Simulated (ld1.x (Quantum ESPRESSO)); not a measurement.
**Pseudopotential generation for Ce: TM, revPBE, scalar-relativistic.**

The input file (ld1.x (Quantum ESPRESSO) 7.5):

```
&input
   title='Ce', zed=58., rel=1, dft='REVPBE', iswitch=3,
   config='[Xe] 4f1 5d2 6s1 6p0',
   nld=3, rlderiv=4.55, eminld=-2.0, emaxld=5.0, deld=0.02
 /
 &inputp
   pseudotype=2, tm=.true., lloc=2,
   nlcc=.false.,
   file_pseudopw='Ce.UPF', file_wfcaegen='ae.wfc', file_wfcncgen='nc.wfc', file_beta='beta', file_chi='chi'
 /
3
6S  1  0   1.00   0.00  3.05  3.05  0.0
6P  2  1   0.00   0.00  4.20  4.20  0.0
5D  3  2   2.00   0.00  2.85  2.85  0.0
 &test
   configts(1)='5d2 6s1 6p0'
 /
```

Command:

```bash
ld1.x < Ce.in > Ce.out
```

The program printed (shortened: banner, matrices, multipoles, cross overlaps and the repeated all-electron block are left out):

```
Program LD1 v.7.5
     --------------------------- All-electron run ----------------------------

     Ce
     scalar relativistic calculation

     atomic number is 58.00
     dft =REVPBE   lsd =0 sic =0 latt =0  beta=0.20 tr2=1.0E-14
     Exchange-correlation= REVPBE
                           (   1   4   4   4   0   0   0)
     mesh =1255 r(mesh) = 100.94310 a.u. xmin = -7.00 dx = 0.01250
     1 Ry =  13.60569312 eV, c = 137.03599908

     n l     nl                  e(Ry)          e(Ha)          e(eV)
     1 0     1S 1( 2.00)     -2959.8615     -1479.9307    -40270.9668
     2 0     2S 1( 2.00)      -473.8141      -236.9070     -6446.5691
     2 1     2P 1( 6.00)      -424.2883      -212.1441     -5772.7360
     3 0     3S 1( 2.00)      -101.9370       -50.9685     -1386.9231
     3 1     3P 1( 6.00)       -86.1898       -43.0949     -1172.6721
     4 0     4S 1( 2.00)       -20.5336       -10.2668      -279.3744
     4 1     4P 1( 6.00)       -15.3942        -7.6971      -209.4493
     3 2     3D 1(10.00)       -63.8404       -31.9202      -868.5935
     5 0     5S 1( 2.00)        -2.8637        -1.4318       -38.9626
     5 1     5P 1( 6.00)        -1.5975        -0.7988       -21.7352
     4 2     4D 1(10.00)        -7.9992        -3.9996      -108.8342
     4 3     4F 1( 1.00)        -0.2747        -0.1374        -3.7380
     5 2     5D 1( 2.00)        -0.1518        -0.0759        -2.0652
     6 0     6S 1( 1.00)        -0.2298        -0.1149        -3.1270
     6 1     6P 1( 0.00)        -0.0755        -0.0377        -1.0270

     final scf error:  7.5E-15 reached in  29 iterations

     Etot =  -17721.391875 Ry,   -8860.695937 Ha, -241111.819560 eV

     Ekin =   18783.978834 Ry,    9391.989417 Ha,  255569.051650 eV
     Encl =  -42933.270345 Ry,  -21466.635173 Ha, -584136.901081 eV
     Eh   =    6846.990199 Ry,    3423.495099 Ha,   93158.047461 eV
     Exc  =    -419.090563 Ry,    -209.545282 Ha,   -5702.017591 eV

     normalization and overlap integrals

     s(1S/1S) =  1.000000  <r> =   0.0246  <r2> =    0.0008  r(max) =   0.0158
     s(2S/2S) =  1.000000  <r> =   0.1052  <r2> =    0.0131  r(max) =   0.0887
     s(2P/2P) =  1.000000  <r> =   0.0924  <r2> =    0.0104  r(max) =   0.0717
     s(3S/3S) =  1.000000  <r> =   0.2786  <r2> =    0.0887  r(max) =   0.2534
     s(3P/3P) =  1.000000  <r> =   0.2767  <r2> =    0.0887  r(max) =   0.2502
     s(4S/4S) =  1.000000  <r> =   0.6372  <r2> =    0.4580  r(max) =   0.5928
     s(4P/4P) =  1.000000  <r> =   0.6747  <r2> =    0.5173  r(max) =   0.6154
     s(3D/3D) =  1.000000  <r> =   0.2536  <r2> =    0.0758  r(max) =   0.2049
     s(5S/5S) =  1.000000  <r> =   1.5230  <r2> =    2.6064  r(max) =   1.3697
     s(5P/5P) =  1.000000  <r> =   1.7718  <r2> =    3.5616  r(max) =   1.5520
     s(4D/4D) =  1.000000  <r> =   0.7440  <r2> =    0.6418  r(max) =   0.6551
     s(4F/4F) =  1.000000  <r> =   1.1207  <r2> =    1.6975  r(max) =   0.7061
     s(5D/5D) =  1.000000  <r> =   3.1766  <r2> =   12.5196  r(max) =   2.2024
     s(6S/6S) =  1.000000  <r> =   4.5673  <r2> =   23.7845  r(max) =   3.8654
     s(6P/6P) =  1.000000  <r> =   6.6005  <r2> =   50.5528  r(max) =   5.2177

     ------------------------ End of All-electron run ------------------------

     --------------------- Generating NC pseudopotential ---------------------

      Generating local pot.: lloc=2, matching radius rcloc =   2.8500

      Wfc   6S  rcut= 3.048  Using Troullier-Martins method

      Wfc   6P  rcut= 4.219  Using Troullier-Martins method

     ------------------- End of pseudopotential generation -------------------

     Computing logarithmic derivative in   4.57601
     Computing logarithmic derivative in   4.57601
     Computing the partial wave expansion
     R is outside the sphere for l=    0 j= 0.00
     R is outside the sphere for l=    1 j= 0.00
       no projector for channel:   2

     ---------------------- Testing the pseudopotential ----------------------

     Ce
     scalar relativistic calculation

     atomic number is 58.00   valence charge is  3.00
     dft =REVPBE   lsd =0 sic =0 latt =0  beta=0.20 tr2=1.0E-14
     mesh =1255 r(mesh) = 100.94310 xmin = -7.00 dx = 0.01250

     n l     nl             e AE (Ry)        e PS (Ry)    De AE-PS (Ry)
     3 2     5D   1( 2.00)       -0.15179       -0.15179       -0.00000
     1 0     6S   1( 1.00)       -0.22983       -0.22983       -0.00000
     2 1     6P   1( 0.00)       -0.07548       -0.07548       -0.00000

     eps = 8.4E-15  iter = 22

     Etot =  -17721.391875 Ry,   -8860.695937 Ha, -241111.819560 eV
     Etotps =    -2.512836 Ry,      -1.256418 Ha,     -34.188878 eV

     Ekin =       2.869453 Ry,       1.434726 Ha,      39.040891 eV
     Encl =      -6.905754 Ry,      -3.452877 Ha,     -93.957574 eV
     Ehrt =       2.250974 Ry,       1.125487 Ha,      30.626061 eV
     Ecxc =      -0.958603 Ry,      -0.479302 Ha,     -13.042461 eV
     Epseu=       0.231095 Ry,       0.115547 Ha,       3.144206 eV

     ---------------------- End of pseudopotential test ----------------------
```

Note: ghost states, extra bound levels that the all-electron valence spectrum of the same l lacks: s at -18.2 eV, p at -2.20 eV. A true bound ghost makes a file unfit for plane-wave use.

Generation and configuration tests took about 3 s on one core of a shared server CPU.

Transferability test of the new file with ld1.x, input:

```
&input
   title='Ce', zed=58., rel=1, dft='REVPBE', iswitch=2,
   config='[Xe] 4f1 5d2 6s1 6p0'
 /
 &test
   file_pseudo='Ce.UPF', nconf=8,
   configts(1)='5d2 6s1 6p0',
   configts(2)='5d1 6s2 6p0',
   configts(3)='5d1 6s1 6p0',
   configts(4)='5d1 6s0 6p0',
   configts(5)='5d1 6s0 6p1',
   configts(6)='5d1 6s1 6p1',
   configts(7)='5d0 6s2 6p1',
   configts(8)='5d1 6s0 6p2'
 /
```

```bash
ld1.x < Ce.test.in > Ce.test.out
```

Pseudopotential blocks of its output, shortened (energy terms left out; the distinct warnings before each block abridged to one line each):

```
     ---------------------- Testing the pseudopotential ----------------------

     n l     nl             e AE (Ry)        e PS (Ry)    De AE-PS (Ry)
     3 2     5D   1( 2.00)       -0.15179       -0.15179       -0.00000
     1 0     6S   1( 1.00)       -0.22983       -0.22983       -0.00000
     2 1     6P   1( 0.00)       -0.07548       -0.07548       -0.00000

     eps = 8.8E-15  iter = 22

     Etot =  -17721.391875 Ry,   -8860.695937 Ha, -241111.819560 eV
     Etotps =    -2.512836 Ry,      -1.256418 Ha,     -34.188878 eV

     ---------------------- End of pseudopotential test ----------------------

          Warning: n=2, l=1 expected 0 nodes, found 1
     ---------------------- Testing the pseudopotential ----------------------

     n l     nl             e AE (Ry)        e PS (Ry)    De AE-PS (Ry)
     3 2     5D   1( 1.00)       -0.22234       -0.21639       -0.00594  !
     1 0     6S   1( 2.00)       -0.27207       -0.27297        0.00090
     2 1     6P   1( 0.00)       -0.09807       -0.09807        0.00000

     eps = 6.9E-15  iter = 26

     Etot =  -17721.456332 Ry,   -8860.728166 Ha, -241112.696547 eV
     Etotps =    -2.580352 Ry,      -1.290176 Ha,     -35.107477 eV
     dEtot_ae =      -0.064457 Ry
     dEtot_ps =      -0.067516 Ry,   Delta E=       0.003058 Ry

     ---------------------- End of pseudopotential test ----------------------

          ---------------------- Testing the pseudopotential ----------------------

     n l     nl             e AE (Ry)        e PS (Ry)    De AE-PS (Ry)
     3 2     5D   1( 1.00)       -0.62486       -0.62120       -0.00366
     1 0     6S   1( 1.00)       -0.61610       -0.61912        0.00302
     2 1     6P   1( 0.00)       -0.39638       -0.39638        0.00000

     eps = 3.9E-15  iter = 25

     Etot =  -17721.015417 Ry,   -8860.507708 Ha, -241106.697586 eV
     Etotps =    -2.137028 Ry,      -1.068514 Ha,     -29.075743 eV
     dEtot_ae =       0.376458 Ry
     dEtot_ps =       0.375809 Ry,   Delta E=       0.000650 Ry

     ---------------------- End of pseudopotential test ----------------------

          ---------------------- Testing the pseudopotential ----------------------

     n l     nl             e AE (Ry)        e PS (Ry)    De AE-PS (Ry)
     3 2     5D   1( 1.00)       -1.08650       -1.07241       -0.01409  !
     1 0     6S   1( 0.00)       -1.00489       -0.96547       -0.03942  !
     2 1     6P   1( 0.00)       -0.74147       -0.74147        0.00000

     eps = 1.7E-15  iter = 11

     Etot =  -17720.210561 Ry,   -8860.105281 Ha, -241095.746970 eV
     Etotps =    -1.342650 Ry,      -0.671325 Ha,     -18.267686 eV
     dEtot_ae =       1.181314 Ry
     dEtot_ps =       1.170186 Ry,   Delta E=       0.011128 Ry

     ---------------------- End of pseudopotential test ----------------------

          BEWARE! Errors in PS-KS equations
     Warning: n=1, l=0 expected 0 nodes, found 1
     ---------------------- Testing the pseudopotential ----------------------

     n l     nl             e AE (Ry)        e PS (Ry)    De AE-PS (Ry)
     3 2     5D   1( 1.00)       -0.68603       -1.07241        0.38637  !
     1 0     6S   1( 0.00)       -0.65878       -0.85641        0.19763  !
     2 1     6P   1( 1.00)       -0.43768       -0.43768        0.00000

     eps = 3.8E-15  iter = 19

     Etot =  -17720.794450 Ry,   -8860.397225 Ha, -241103.691182 eV
     Etotps =    -1.780328 Ry,      -0.890164 Ha,     -24.222602 eV
     dEtot_ae =       0.597425 Ry
     dEtot_ps =       0.732508 Ry,   Delta E=      -0.135083 Ry

     ---------------------- End of pseudopotential test ----------------------

          BEWARE! Errors in PS-KS equations
     ---------------------- Testing the pseudopotential ----------------------

     n l     nl             e AE (Ry)        e PS (Ry)    De AE-PS (Ry)
     3 2     5D   1( 1.00)       -0.28762       -0.62120        0.33358  !
     1 0     6S   1( 1.00)       -0.31677       -0.61912        0.30235  !
     2 1     6P   1( 1.00)       -0.13562       -0.13562        0.00000

     eps = 5.2E-15  iter = 49

     Etot =  -17721.278439 Ry,   -8860.639220 Ha, -241110.276191 eV
     Etotps =    -2.272646 Ry,      -1.136323 Ha,     -30.920930 eV
     dEtot_ae =       0.113436 Ry
     dEtot_ps =       0.240190 Ry,   Delta E=      -0.126754 Ry

     ---------------------- End of pseudopotential test ----------------------

          BEWARE! Errors in PS-KS equations
     ---------------------- Testing the pseudopotential ----------------------

     n l     nl             e AE (Ry)        e PS (Ry)    De AE-PS (Ry)
     3 2     5D   1( 0.00)       -0.36974       -0.48066        0.11092  !
     1 0     6S   1( 2.00)       -0.36207       -0.68425        0.32219  !
     2 1     6P   1( 1.00)       -0.15964       -0.15964        0.00000

     eps = 8.6E-16  iter = 21

     Etot =  -17721.289534 Ry,   -8860.644767 Ha, -241110.427143 eV
     Etotps =    -2.292514 Ry,      -1.146257 Ha,     -31.191238 eV
     dEtot_ae =       0.102341 Ry
     dEtot_ps =       0.220322 Ry,   Delta E=      -0.117982 Ry

     ---------------------- End of pseudopotential test ----------------------

          BEWARE! Errors in PS-KS equations
     ---------------------- Testing the pseudopotential ----------------------

     n l     nl             e AE (Ry)        e PS (Ry)    De AE-PS (Ry)
     3 2     5D   1( 1.00)       -0.34649       -0.56258        0.21609  !
     1 0     6S   1( 0.00)       -0.35399       -0.35399        0.00000
     2 1     6P   1( 2.00)       -0.16831       -0.16831        0.00000

     eps = 4.0E-15  iter = 20

     Etot =  -17721.095020 Ry,   -8860.547510 Ha, -241107.780648 eV
     Etotps =    -1.004738 Ry,      -0.502369 Ha,     -13.670154 eV
     dEtot_ae =       0.296855 Ry
     dEtot_ps =       1.508098 Ry,   Delta E=      -1.211244 Ry

     ---------------------- End of pseudopotential test ----------------------
```
